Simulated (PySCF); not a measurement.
Cartesian coordinates in Å; atom numbers follow the order of the lines, from 1:
```xyz
14

C    -2.048    0.155    0.078
C    -0.560   -0.020    0.022
C     0.325    1.031    0.280
C     1.697    0.800    0.241
C     2.145   -0.485   -0.060
N     1.322   -1.498   -0.315
C     0.015   -1.263   -0.275
H    -2.560   -0.548   -0.595
H    -2.344    1.176   -0.201
H    -2.428   -0.031    1.096
H    -0.062    2.028    0.509
H     2.410    1.604    0.437
H     3.219   -0.703   -0.099
H    -0.638   -2.117   -0.497
```

Rapidly exchanging positions averaged, relativity neglected, single conformer, no solvent. Spin–spin couplings from B3LYP/pcJ-1 (spin–dipole term only in couplings to heteroatoms); GIAO HF/pcSseg-2 shieldings; coordinates at the PBE0-D3(BJ)/def2-SVP level; PySCF 2.14.0 with density-fitted response routines.

Q: List the cross peaks expected in HSQC, COSY and HMBC spectra.

A: 

HSQC (one-bond C–H):
```csv
δH,δC,"¹J(C,H) (Hz)"
8.81 (H14),162.9 (C7),184
8.69 (H13),159.4 (C5),187
7.85 (H11),149.4 (C3),165
7.25 (H12),129.2 (C4),169
2.41 (H8/H9/H10),18.6 (C1),134
```

COSY cross peaks (|J| ≥ 2 Hz):
```csv
δH,δH,abs. J (Hz),bonds
8.81 (H14),7.85 (H11),2.3,4
8.69 (H13),7.25 (H12),5.3,3
7.85 (H11),7.25 (H12),8.5,3
```

HMBC (two and three bonds, |J| ≥ 2.5 Hz):
```csv
δH,δC [abs. J in Hz]
8.81 (H14),"159.4 (C5) [12.1], 149.4 (C3) [5.9], 139.9 (C2) [8.9], 18.6 (C1) [3.4]"
8.69 (H13),"162.9 (C7) [12.4], 149.4 (C3) [7.1], 129.2 (C4) [10.0]"
7.85 (H11),"162.9 (C7) [6.0], 159.4 (C5) [7.0], 18.6 (C1) [5.0]"
7.25 (H12),"159.4 (C5) [3.7], 139.9 (C2) [6.7]"
2.41 (H8/H9/H10),"162.9 (C7) [5.8], 149.4 (C3) [5.5], 139.9 (C2) [5.5]"
```

References, each an isolated molecule treated in the same way: ¹H (31.68 ppm), ¹³C (191.47 ppm) against TMS.

Short H···H contacts in this conformer between protons four or more bonds apart (candidates for NOE cross peaks, intensity ∝ r⁻⁶): H8···H14 2.48 Å, H9···H11 2.54 Å.

Unscaled 3J(H,H) at this level run about 10 % above measured values. Shifts are as computed, not scaled to solution data. Of 1211 compounds with measured shifts, 218 miss one by over three times the rms of a fit or turn the order of signals round; such compounds aren't used in these exercises.

Wall time of the runs with 14 atoms in the input: HF/pcSseg-2 NMR shielding, 38 s; B3LYP/pcJ-1 indirect spin-spin coupling, 52 s. They ran on one thread of Arm Neoverse V1. This isn't a like-for-like benchmark. The hosts were shared with other jobs, which can slow a run.
